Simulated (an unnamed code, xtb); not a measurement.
One start, two levels: Ti(OH)4, ligands placed rigidly round Ti1: square planar.

```xyz
9

Ti    -0.0162     0.0131     0.0053
O     -0.1071     1.2809    -1.1583
H     -0.3423     2.2034    -1.2708
O     -1.6562     0.3107     0.4577
H     -2.4330    -0.2471     0.3540
O      0.0758    -1.2680     1.1813
H      0.4150    -2.1486     0.9918
O      1.6363    -0.2867    -0.4504
H      2.4277     0.1422    -0.1100
```
Charge 0, spin multiplicity 3.

With GFN2-xTB as run in xtb 6.7.1 the first stationary point (minimum) lies 12.6 kcal/mol below the start; the intended bonds are there, in a shape that is four-coordinate with largest angles of 140° and 140°; point group C2.

**Question.** What does PBE0/def2-TZVP, unrestricted as run in the unnamed code give from the same start?

**Answer.** The same connectivity: the first stationary point (minimum) lies 73.2 kcal/mol below the start; the intended bonds are there, in a shape that is four-coordinate with largest angles of 124° and 115°; point group C1.
Distances (Å): Ti1–O2 1.807, Ti1–O4 1.799, Ti1–O6 2.017, Ti1–O8 2.020, O2–H3 0.953, O4–H5 0.952, O6–H7 0.964, O8–H9 0.964; angles (°): O2–Ti1–O4 124.0, O2–Ti1–O6 111.5, O2–Ti1–O8 114.1, O4–Ti1–O6 115.2, O4–Ti1–O8 113.2, O6–Ti1–O8 63.8, Ti1–O2–H3 155.1, Ti1–O4–H5 166.5, Ti1–O6–H7 116.2, Ti1–O8–H9 116.8. The multiplicity was held at 3; other spin states were not computed. Ti(OH)4 is a d0 compound with a closed-shell singlet ground state, so this triplet is an excited state (oxygen-to-titanium charge transfer), and its two long Ti–O bonds and narrow O6–Ti1–O8 angle do not describe the ground-state molecule.
GFN2-xTB: This xTB method has no spin polarisation; the multiplicity only sets the occupations.
PBE0: <S²> = 2.01. Bonds are judged by distance (1.2 times the sum of covalent radii, 1.32 for bridging hydrogen, 1.5 where pieces are held stiffly; atoms across a flat four-ring of two O, N, S or halogen bridges, and doubly bridged s-block atoms, are not joined).
